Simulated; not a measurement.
Z-matrix (Å, degrees):
```
Si
H 1 1.5113
Si 1 2.3553 2 109.02
H 3 1.5113 1 109.02 2 61.42
Si 3 2.3553 4 109.02 1 -119.25
H 5 1.5113 3 109.02 4 -61.42
Si 1 2.3554 2 109.02 3 -119.26
H 7 1.5113 1 109.02 2 -61.42
Si 7 2.3553 8 109.02 1 119.26
H 9 1.5113 7 109.02 8 61.42
Si 9 2.3553 10 109.02 7 -119.25
H 11 1.5113 9 109.02 10 -61.42
Si 11 2.3556 12 110.11 9 -120.38
H 13 1.5092 11 109.84 12 59.48
H 13 1.5092 14 108.29 11 119.94
Si 1 2.3556 2 110.11 3 120.38
H 16 1.5092 1 109.84 2 -59.48
H 16 1.5092 17 108.29 1 -119.94
Si 7 2.3556 8 110.11 9 120.38
H 19 1.5092 7 109.84 8 -59.48
H 19 1.5092 20 108.29 7 -119.94
Si 5 2.3556 6 110.11 3 -120.38
H 22 1.5092 5 109.84 6 59.48
H 22 1.5092 23 108.29 5 119.94
Si 3 2.3557 4 110.12 5 -120.37
H 25 1.5092 3 109.83 4 -59.50
H 25 1.5092 26 108.30 3 -119.94
Si 9 2.3557 10 110.12 7 120.37
H 28 1.5092 9 109.83 10 59.50
H 28 1.5092 29 108.30 9 119.94
Si 13 2.3561 14 109.74 15 119.76
H 31 1.5112 13 109.47 14 -59.42
Si 16 2.3561 17 109.74 18 -119.76
H 33 1.5112 16 109.47 17 59.42
```
Charge 0, spin multiplicity 1.

Question: Predict the LUMO, vertical ionisation energy (Delta-SCF) and dipole moment from PBE-D3(BJ)/def2-SVP.

Answer: 
```json
{
 "LUMO": "-1.91 eV",
 "vertical ionisation energy (Delta-SCF)": "7.99 eV",
 "dipole_moment": "0.00 D"
}
```
